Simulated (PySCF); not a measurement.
# Broadened absorption spectrum of CH5BN2O

Species: CH5BN2O.
Numbering: `[NH2:1][BH:2][NH:3][CH:4]=[O:5]` (hydrogens: H6, H7 on N1; H8 on B2; H9 on N3; H10 on C4)

Level of theory: PySCF, TDDFT CAM-B3LYP/def2-SVPD, vertical, gas phase, core orbitals frozen in the response. Isolated species at its PBE0-D3(BJ)/def2-SVP geometry (one conformer only). Torsions of this conformer, `[NH2:1][BH:2][NH:3][CH:4]=[O:5]`: N1–B2–N3–C4 0°, B2–N3–C4–O5 0°, H–N1–B2–N3 0°, H–N1–B2–N3 180°.

Each state is given a Gaussian of 0.3 eV full width at half maximum, with ε(max) = 2.175×10⁸ f / Δν̃ (Δν̃ the width in cm⁻¹). The width is an assumption, not a result. The curve ends short of the highest state used, and states not computed would add to its high-energy end.

| E (eV) | ε (L mol⁻¹ cm⁻¹) |
| --- | --- |
| 4.85 | 0 |
| 4.91 | 1 |
| 4.97 | 6 |
| 5.02 | 14 |
| 5.08 | 36 |
| 5.14 | 73 |
| 5.20 | 118 |
| 5.26 | 152 |
| 5.32 | 158 |
| 5.38 | 131 |
| 5.43 | 95 |
| 5.49 | 52 |
| 5.55 | 23 |
| 5.61 | 8 |
| 5.67 | 2 |
| 5.73 | 1 |
| 5.78 | 0 |
| 5.84 | 0 |
| 5.90 | 0 |
| 5.96 | 0 |
| 6.02 | 0 |
| 6.08 | 1 |
| 6.13 | 5 |
| 6.19 | 31 |
| 6.25 | 144 |
| 6.31 | 542 |
| 6.37 | 1636 |
| 6.43 | 3953 |
| 6.48 | 6961 |
| 6.54 | 11203 |
| 6.60 | 14442 |
| 6.66 | 14914 |
| 6.72 | 12338 |
| 6.78 | 8179 |
| 6.83 | 4907 |
| 6.89 | 2189 |
| 6.95 | 831 |
| 7.01 | 346 |
| 7.07 | 256 |
| 7.13 | 292 |
| 7.19 | 360 |
| 7.24 | 447 |
| 7.30 | 615 |
| 7.36 | 855 |
| 7.42 | 1151 |
| 7.48 | 1546 |
| 7.54 | 2158 |
| 7.59 | 2860 |
| 7.65 | 3714 |
| 7.71 | 4139 |
| 7.77 | 3844 |
| 7.83 | 3095 |
| 7.89 | 2668 |
| 7.94 | 3219 |
| 8.00 | 5481 |
| 8.06 | 9325 |

Question: Locate the maxima and give the states behind the curve.

Answer: 234 nm (5.30 eV), ε about 160, made up of S1 (100%); 187 nm (6.64 eV), ε about 15000, made up of S2 (100%); 161 nm (7.72 eV), ε about 4100, made up of S5 (97%) (ε in L mol⁻¹ cm⁻¹; maxima over ε = 5, shares over 10%). At its high-energy end, 8.06 eV, the curve is still rising (ε about 9300, from S6). The states used: S1 5.30 eV (f 0.0018); S2 6.64 eV (f 0.168); S3 7.16 eV (f 0.0027); S4 7.44 eV (f 0.0098); S5 7.72 eV (f 0.045); S6 8.18 eV (f 0.150); S7 8.34 eV (f 0.073); S8 8.40 eV (f 0.012); S9 8.59 eV (f 0.0045); S10 8.66 eV (f 0.0035).

Question: Coming from long wavelengths, where does ε first pass 100 L mol⁻¹ cm⁻¹?

Answer: At about 239 nm (5.18 eV), 0.12 eV below S1.

Question: What would ε be at 6.64 eV, the highest of these maxima, with half the width (0.15 eV)?

Answer: About 30200 L mol⁻¹ cm⁻¹ against 15100, a factor of about 2.00; a lone state at its own centre would give exactly 2.

Question: On this curve, what absorbance would a 10⁻³ mol/L sample give at 193 nm over a 1 cm path?

Answer: 193 nm is 6.424 eV, where ε is about 3700 L mol⁻¹ cm⁻¹, so A = ε c l ≈ 3.7 (Beer–Lambert, with the gas-phase spectrum and the assumed width).

The vertical ionisation energy (ΔSCF) is 10.16 eV, 1.50 eV above S10.

Cost: the TDDFT CAM-B3LYP/def2-SVPD run behind this (10 atoms in its input) took 48 s of wall time on one thread (processor not recorded).
